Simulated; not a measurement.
Isolated molecules relaxed with PBE0-D4/def2-TZVP; ΔE leaves out vibrations. CCSD(T)/CBS adds triple-zeta CCSD(T) − MP2 to the extrapolated MP2 energy (def2 sets, frozen cores). Functionals use def2-TZVPP. For Br outer-core shells are correlated without core-valence functions, which leaves a few kJ/mol of doubt a bond. Scalar relativity is left out up to krypton. Each species was taken in one conformer, which may not be the lowest.

`CB([SiH3])Br` → `B[SiH2]CBr`  (isomerisation)

```json
{"level": "ωB97X-V", "ΔE (kJ/mol)": "171.0"}
{"level": "HF/def2-TZVPP", "ΔE (kJ/mol)": "162.8"}
{"level": "MP2/def2-TZVPP", "ΔE (kJ/mol)": "177.8"}
{"level": "CCSD/CBS(def2)", "ΔE (kJ/mol)": "172.0"}
```

Q: What does CCSD(T)/CBS give? (Estimate.)

A: The calculation gave: +174.1 kJ/mol. The listed levels differ from it by -3.1, -11.3, 3.7, -2.1 kJ/mol.

Largest T1 diagnostic among the species: 0.011.

In def2-TZVPP, CCSD(T) changes the Hartree–Fock value by +10.3 kJ/mol (the triples alone add +2.1 kJ/mol) and MP2 changes it by +15.0 kJ/mol.

CCSD(T)/CBS has its own doubt, a few kJ/mol and more with outer-core shells, so smaller differences from it don't rank the levels.

Wall times of runs on species here (10 atoms): PBE0-D4/def2-TZVPP single point (2 runs), 1.1 to 3.2 s each; CCSD(T)/def2-TZVPP single point (2 runs), 34 s to 2.3 min each. They ran on 4 threads of AMD EPYC 9R45 or Arm Neoverse V2. The hosts were shared, so the times are rough. The program was a development build.
